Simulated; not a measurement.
The gradient vanishes at this geometry of SiI2 (point group D∞h).

```xyz
3

Si     0.0000     0.0000     0.0000
I      0.0000     0.0000     2.6252
I      0.0000     0.0000    -2.6252
```
Charge 0, spin multiplicity 1.

Task: Minimum or saddle, according to PBE/def2-TZVP with def2 ECPs, restricted as run?

Result: Saddle of order 2, 166i, 166i cm⁻¹. Vibrational wavenumbers (cm⁻¹): 166i, 166i, 131, 302. The lowest imaginary mode moves mainly Si1. Stepping along it and relaxing lowers the energy by 128.4 kJ/mol: the bonds are kept, in a shape that is bent, 104° (that point against this one: I–Si 2.50 against 2.63 Å; sorted bond angles differing by up to 76°), and the point group is then C2v (minimum).
